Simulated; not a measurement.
Job for the program: R-r2SCAN/def2-TZVPP on H5InO (SMILES O.[InH3]), atoms moved off the minimum. Elements past Kr take the def2 small-core potentials; no spin–orbit coupling.

Input:
```yaml
crystal:
  periodic: [false, false, false]
  atoms:
    - {symbol: In, position_ang: [-0.35434063, 0.13672256, -0.12262398]}
    - {symbol: H, position_ang: [-0.81276250, 0.51416765, 1.55751672]}
    - {symbol: H, position_ang: [0.34144768, 1.42766305, -1.03456632]}
    - {symbol: H, position_ang: [-0.95345342, -1.25264148, -0.82907156]}
    - {symbol: O, position_ang: [1.84362571, -0.88068646, 0.35321461]}
    - {symbol: H, position_ang: [2.52271146, -0.36015990, -0.04239923]}
    - {symbol: H, position_ang: [1.85358223, -1.78626956, 0.01140475]}
basis:
  gaussian:
    orbitals: def2-TZVPP
hamiltonian:
  xc: {name: r2SCAN}
scf: {lower_state_search: off}
output: {forces: true}
```

Question: Give the final energy of this run.

Answer: -268.4003 hartree.
